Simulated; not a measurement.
Series CuX(C2H4): binding per atom (eV) at several levels, gas phase, relaxed structures. Binding counts from free atoms in the multiplicity of their measured ground term, without zero-point energy. Singlets are spin-restricted. Names give formal oxidation states. A dash marks a value that wasn't run or was left out as unsound. The structures are stationary points that may keep the symmetry of their start.

| species | state | geometry | PBE-D4/def2-TZVP | PBE-D4/def2-TZVPD | r2SCAN-D4/def2-TZVP | r2SCAN-D4/def2-TZVPD | PBE0-D4/def2-SVP | PBE0-D4/def2-TZVP |
| --- | --- | --- | --- | --- | --- | --- | --- | --- |
| Cu(C2H4)H (C2H5Cu) | singlet | r2SCAN-D4/def2-TZVP | 3.60 | 3.61 | 3.57 | 3.57 | 3.57 | 3.51 |
| Cu(C2H4)Br (C2H4BrCu) | singlet | PBE0-D4/def2-SVP | 3.75 | 3.76 | 3.72 | 3.72 | 3.74 | 3.67 |
| Cu(C2H4)Cl (C2H4ClCu) | singlet | PBE-D4/def2-SVP | 3.80 | 3.81 | 3.76 | 3.77 | 3.77 | 3.71 |
| Cu(C2H4)(SH) (C2H5CuS) | singlet | PBE0-D4/def2-SVP | 3.71 | – | 3.67 | – | 3.66 | 3.62 |
| Cu(C2H4)(CN) (C3H4CuN) | singlet | r2SCAN-D4/def2-SVP | 4.37 | 4.37 | 4.24 | 4.24 | 4.29 | 4.22 |
| Cu(C2H4)(OH) (C2H5CuO) | singlet | PBE0-D4/def2-SVP | 3.86 | – | 3.80 | – | 3.77 | 3.73 |
| Cu(C2H4)(NH2) (C2H6CuN) | singlet | PBE0-D4/def2-SVP | 3.75 | 3.76 | 3.68 | 3.68 | 3.67 | 3.63 |
| Cu(C2H4)Me (C3H7Cu) | singlet | PBE-D4/def2-SVP | 3.83 | 3.83 | 3.78 | 3.78 | 3.80 | 3.74 |

(1) Estimate the rows for Cu(C2H4)F (C2H4CuF) (singlet, B3LYP-D4/def2-SVP geometry); Cu(C2H4)(SiH3) (C2H7CuSi) (singlet, PBE0-D4/def2-SVP geometry); Cu(C2H4)(vinyl) (C4H7Cu) (singlet, r2SCAN-D4/def2-SVP geometry).

(1) 
```tsv
species	state	geometry	PBE-D4/def2-TZVP	PBE-D4/def2-TZVPD	r2SCAN-D4/def2-TZVP	r2SCAN-D4/def2-TZVPD	PBE0-D4/def2-SVP	PBE0-D4/def2-TZVP
Cu(C2H4)F (C2H4CuF)	singlet	B3LYP-D4/def2-SVP	3.90	3.90	3.83	3.84	3.82	3.77
Cu(C2H4)(SiH3) (C2H7CuSi)	singlet	PBE0-D4/def2-SVP	3.48	3.48	3.47	3.47	3.47	3.42
Cu(C2H4)(vinyl) (C4H7Cu)	singlet	r2SCAN-D4/def2-SVP	4.07	4.08	4.00	4.00	4.04	3.98
```

Cost: 157 timed runs behind this (inputs of 8 to 12 atoms) took 1.1 s to 1.7 min of wall time each (median 6 s), on 2 to 4 threads of various AMD EPYC and Arm Neoverse processors. Among them: PBE0-D4/def2-SVP single point (11 runs, 8 to 12 atoms), 1.1 to 3.1 s each; r2SCAN-D4/def2-SVP relaxation (2 runs, 9 to 12 atoms), 15 to 38 s each. Launch command of the longest: `dft run in.yaml --threads 2 --pin off --events-out ev --progress --plain --max-ram 4352MiB`. The times give a sense of scale, and aren't a controlled comparison. The hosts were shared with other jobs. The program was a development build.
